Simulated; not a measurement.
Values are calculated unless marked as measured or tabulated.
All-electron atom: Au V in [Xe] 4f14 5d6 6s1 (not the ground configuration). Code: a radial shooting solver on a logarithmic mesh with Libxc functionals. Model: scalar-relativistic Kohn-Sham, MS2 meta-GGA, spin-polarised, spherical densities, finite nucleus; open shells are filled with parallel spins first (spin-orbit coupling, left out, can overturn this in heavy ions); meta-GGA in the generalised Kohn-Sham scheme; Fermi nuclear charge, rms radius 5.4371 fm.

Local quantities along the radius. ELF = 1/(1 + alpha^2) is the electron localisation function; alpha = (tau - tau_W)/tau_unif compares the Pauli kinetic energy density with that of the uniform gas (summed over spins); s = |grad rho|/(2 (3 pi^2)^(1/3) rho^(4/3)) is the reduced gradient; -r V(r) is the screened charge that the Kohn-Sham potential of spin up presents (atomic units); 4 pi r^2 rho is in e/bohr. tau is taken from the large components.

r (bohr)	ELF	alpha	s	-r V(r)	4 pi r^2 rho
0.001322	0.999	0.02466	0.7879	78.37	15.58
0.001527	0.999	0.02601	0.7427	78.27	19.08
0.001777	0.999	0.02779	0.7026	78.14	23.50
0.002053	0.999	0.02993	0.6714	78.00	28.46
0.00239	0.999	0.03280	0.6449	77.83	34.58
0.00276	0.999	0.03629	0.6256	77.64	41.24
0.003187	0.998	0.04077	0.6117	77.43	48.74
0.00371	0.998	0.04699	0.6026	77.17	57.47
0.004285	0.997	0.05485	0.5993	76.89	66.35
0.004988	0.996	0.06614	0.6013	76.54	76.05
0.005761	0.993	0.08102	0.6085	76.18	85.13
0.006653	0.990	0.1020	0.6209	75.76	93.58
0.007746	0.982	0.1344	0.6395	75.27	101.1
0.008945	0.969	0.1803	0.6618	74.74	106.4
0.01041	0.939	0.2544	0.6885	74.12	109.3
0.01203	0.884	0.3628	0.7132	73.41	109.3
0.01389	0.783	0.5263	0.7296	72.43	107.0
0.01617	0.625	0.7754	0.7247	71.29	102.8
0.01867	0.467	1.068	0.6824	70.50	98.94
0.02174	0.358	1.339	0.5867	69.31	97.01
0.02511	0.333	1.415	0.4637	68.05	99.23
0.029	0.385	1.264	0.3520	66.67	106.5
0.03376	0.507	0.9868	0.2877	65.09	119.0
0.03898	0.635	0.7585	0.2841	63.56	132.7
0.04538	0.723	0.6190	0.3239	61.70	144.3
0.05241	0.742	0.5902	0.3835	59.68	148.3
0.06053	0.689	0.6721	0.4455	57.38	143.4
0.07047	0.549	0.9065	0.4817	54.90	131.1
0.08138	0.401	1.223	0.4452	52.49	119.4
0.09398	0.346	1.374	0.3326	49.86	114.9
0.1094	0.430	1.150	0.2250	46.94	121.2
0.1264	0.589	0.8361	0.2150	44.17	132.3
0.1471	0.704	0.6485	0.2874	41.18	137.7
0.1699	0.705	0.6474	0.3933	38.01	128.2
0.1962	0.569	0.8704	0.4891	34.72	106.4
0.2284	0.342	1.387	0.4724	31.51	83.65
0.2638	0.284	1.588	0.2887	28.36	74.94
0.3071	0.448	1.110	0.1557	25.13	80.52
0.3546	0.645	0.7424	0.1933	22.34	88.61
0.4096	0.717	0.6284	0.3020	19.56	87.20
0.4768	0.673	0.6975	0.4365	16.62	72.35
0.5507	0.531	0.9395	0.5478	14.33	52.84
0.6411	0.366	1.317	0.5775	12.31	36.05
0.7404	0.335	1.409	0.4951	10.65	27.03
0.855	0.452	1.100	0.4267	9.260	22.57
0.9954	0.608	0.8032	0.4629	8.206	19.08
1.15	0.654	0.7280	0.5732	7.219	15.14
1.338	0.597	0.8209	0.7290	6.316	10.62
1.546	0.498	1.003	0.8973	5.781	6.902
1.785	0.409	1.201	1.096	5.401	4.180
2.078	0.349	1.366	1.393	5.083	2.292
2.4	0.308	1.498	1.858	4.832	1.183
2.794	0.255	1.708	2.725	4.613	0.5089
3.226	0.184	2.108	4.238	4.487	0.1901
3.726	0.102	2.963	7.192	4.402	0.05632
4.338	0.037	5.109	13.98	4.279	0.01143
5.01	0.009	10.58	29.39	4.164	0.001780
5.832	0.001	29.49	73.79	4.078	0.0001630

On this mesh the ELF has minima near r = 0.025, 0.094, 0.26, 0.74 bohr, which separate the shells, and maxima near 0.052 (0.74), 0.17 (0.70), 0.41 (0.72), 1.1 (0.65).

Self-consistent cycle (total energy in hartree, residual of the potential): 1: -18963.59155, 2e+01; 2: -18994.27743, 1e+01; 3: -19002.53920, 1e+00; 4: -19002.56568, 1e+00; 5: -19002.72393, 8e-02; 6: -19002.73592, 4e-02; 7: -19002.73611, 2e-02; 8: -19002.73625, 9e-04; 9: -19002.73626, 7e-05; 10: -19002.73626, 2e-05; 11: -19002.73626, 8e-06; 12: -19002.73626, 3e-07.

Timing: the calculation behind this took 0.27 s of wall time on one thread (processor not recorded).
